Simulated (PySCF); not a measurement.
Order these species by their calculated properties.

All species are isolated and taken at one optimised geometry, non-relativistic unless stated. Electronic properties by PySCF.

The conformers computed, where there is a choice (atom-mapped SMILES and torsion angles):
- `[CH3:1][O:2][CH2:3][C@:4]12[CH2:5][C@@H:6]3[C@H:7]([CH2:8]1)[C@H:9]23`: C1–O2–C3–C4 180°, O2–C3–C4–C5 66°
- `[O:1]=[C:2]([Cl:3])[c:4]1[cH:5][cH:6][cH:7][cH:8][c:9]1[F:10]`: O1–C2–C4–C5 0°
- `[CH3:1][c:2]1[cH:3][n:4][n:5]([Si:6]([CH3:7])([CH3:8])[CH3:9])[cH:10]1`: N4–N5–Si6–C7 153°
- `[CH2:1]=[CH:2][CH2:3][NH:4][Si@H:5]1[CH2:6][Si@@H:7]([CH3:8])[CH2:9]1`: C1–C2–C3–N4 -125°, C2–C3–N4–Si5 -81°, C3–N4–Si5–C6 -166°
- `[O:1]=[C:2]([F:3])[c:4]1[cH:5][cH:6][c:7]([Cl:8])[cH:9][cH:10]1`: O1–C2–C4–C5 180°

The conformers of `[H]/N=C\C=C1\CNCC[SiH2]C1`, `C[C@@]12CC[C@@H](CC1=O)C2`, `CNC[C@@H]1C[SiH2]C=C1[SiH3]` and `CCCN[Si@H]1C=CC[SiH2]1` aren't listed.

(1) Rank by HOMO energy, highest first (PBE0/pcSseg-1 at GFN2-xTB geometries).
A. `c1c(C)cn([Si](C)(C)C)n1`
B. `COC[C@]12C[C@@H]3[C@H](C1)[C@@H]32`
C. `[H]/N=C\C=C1\CNCC[SiH2]C1`
D. `O=C(Cl)c1ccccc1F`
E. `C[C@@]12CC[C@@H](CC1=O)C2`

(2) Rank by dipole moment, highest first (PBE0/pcSseg-1 at GFN2-xTB geometries).
A. `O=C(F)c1ccc(Cl)cc1`
B. `COC[C@]12C[C@@H]3[C@H](C1)[C@@H]32`
C. `C=CCN[Si@H]1C[Si@@H](C)C1`
D. `O=C(Cl)c1ccccc1F`
E. `CC1=CN([Si](C)(C)C)N=C1`

(3) Give the two extremes of that set in atomic units.

(4) Rank by HOMO–LUMO gap, highest first (PBE0/pcSseg-1 at GFN2-xTB geometries).
A. `C[C@@]12CC[C@@H](CC1=O)C2`
B. `COC[C@]12C[C@@H]3[C@H](C1)[C@@H]32`
C. `C=CCN[Si@H]1C[Si@@H](C)C1`
D. `[H]/N=C\C=C1\CNCC[SiH2]C1`
E. `n1([Si](C)(C)C)ncc(C)c1`
F. `CCCN[Si@H]1C=CC[SiH2]1`
G. `O=C(Cl)C1=CC=CC=C1F`
H. `CNC[C@@H]1C[SiH2]C=C1[SiH3]`

Results:

(1) C (-6.42 eV), A (-6.65 eV), E (-6.85 eV), B (-7.06 eV), D (-7.98 eV).

(2) D (4.39 D), A (2.62 D), E (2.07 D), B (1.37 D), C (0.98 D).

(3) `C=CCN[Si@H]1C[Si@@H](C)C1`: 0.39 au; `O=C(Cl)c1ccccc1F`: 1.73 au.

(4) B (8.58 eV), E (7.25 eV), C (6.97 eV), A (6.57 eV), H (6.43 eV), F (6.06 eV), G (5.64 eV), D (5.19 eV).

Cost: 9 timed runs behind this (PBE0/pcSseg-1 NMR shielding; inputs of 14 to 24 atoms) took 36 s to 2.2 min of wall time each (median 69 s), on one thread of various AMD EPYC and Arm Neoverse processors (where recorded). Some hosts were shared, so the times are rough.
